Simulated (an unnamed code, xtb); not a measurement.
## Relative energy of two isomers of C2H9FSi3

Structure X: `F[SiH2][SiH2]/C=C/[SiH3]`, a singlet. Structure Y: `F[SiH2]C1[SiH2]C[SiH2]1`, a singlet. Both are isolated molecules in the gas phase, relaxed with PBE0-D3(BJ)/def2-SVP, each in the lowest conformer that the search found.

Problem. Which of the two would you expect CCSD(T)/def2-SVP + ΔMP2/def2-TZVPP electronic energies to favour?

Solution. Structure Y; the calculation gives E(Y) − E(X) = −34.3 kcal/mol.

How the difference moves with the method:

```csv
level,geometry,E(Y) − E(X) (kcal/mol),departure from the last row (kcal/mol),"job, with rough time for the two"
PBE0-D3(BJ)/def2-SVP,PBE0-D3(BJ)/def2-SVP,−36.6,−2.4,"optimisation, 79 s"
HF/def2-SVP,PBE0-D3(BJ)/def2-SVP,−27.2,+7.0,part of the CCSD(T) run
MP2/def2-SVP,PBE0-D3(BJ)/def2-SVP,−35.8,−1.6,part of the CCSD(T) run
CCSD(T)/def2-SVP,PBE0-D3(BJ)/def2-SVP,−30.3,+4.0,single point
CCSD(T)/def2-SVP + ΔMP2/def2-TZVPP,PBE0-D3(BJ)/def2-SVP,−34.3,,"single point, 71 s"
```

As drawn, Y has 3 C–Si, 1 C–H in place of 1 Si–Si, 1 C=C, 1 Si–H. Structure X has no ring, Y a 4-membered ring.

None of the levels shown reverses the order. The largest departure from CCSD(T)/def2-SVP + ΔMP2/def2-TZVPP is that of HF/def2-SVP, 7.0 kcal/mol. Levels run at GFN2-xTB geometries aren't shown. The last row adds to CCSD(T) the change of the MP2 difference between the two basis sets, here −4.0 kcal/mol, a large step that makes the value less sure.

With thermal terms from frequencies at re-optimised GFN2-xTB minima (ideal gas, soft modes damped towards free rotors, one conformer each, 298.15 K, 1 atm): on the last row, ΔE + ΔZPE = −31.7, ΔH = −32.7, ΔG = −29.8 kcal/mol.

The correlated steps freeze 18 core orbitals. Codes used: unnamed code, xtb 6.7.1; the last row on 4 threads of Arm Neoverse V1 on a shared host.

Wall-clock times with 15 atoms in the input: unnamed code (10 runs), 0.23 to 41 s each. They ran on 4 threads of Arm Neoverse V1. The times give a sense of scale. The machines were shared, so the times are rough. The unnamed code was a development build.
